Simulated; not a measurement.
Results of a calculation; reference values are marked as such.
Species: Ts I. Configuration: [Rn] 5f14 6d10 7s2 7p5 (a chosen configuration; the ground configuration is not known). Code: a radial shooting solver on a logarithmic mesh with Libxc functionals. Model: scalar-relativistic Kohn-Sham, exchange-only LDA, spin-polarised, spherical densities, finite nucleus; open shells are filled with parallel spins first (spin-orbit coupling, left out, can overturn this in heavy ions); Fermi nuclear charge, rms radius 6.13 fm (estimated from 0.836 A^(1/3) + 0.57 fm).

Normalised radial functions P(r) = r R(r), r in bohr:

r,6d down
0.0004298,0.0000
0.0006946,0.0000
0.001114,0.0001
0.0018,0.0002
0.002885,0.0007
0.004662,0.0022
0.007535,0.0073
0.01208,0.0224
0.01952,0.0636
0.03155,0.1517
0.05058,0.2612
0.08174,0.2197
0.131,-0.1551
0.2118,-0.3386
0.3422,0.3260
0.5487,0.3444
0.8867,-0.7484
1.433,-0.9134
2.297,-0.3374
3.713,-0.0430
5.952,-0.0015
9.619,0.0000

6d down: eigenvalue -29.896 eV, 3 radial nodes at r = 0.112, 0.281, 0.645 bohr, <r> = 1.35 bohr, 90 % of the charge inside 1.97 bohr.

Run time: the calculation behind this took 0.48 s of wall time on one thread of Arm Neoverse N1. The host was shared, so the time is rough.
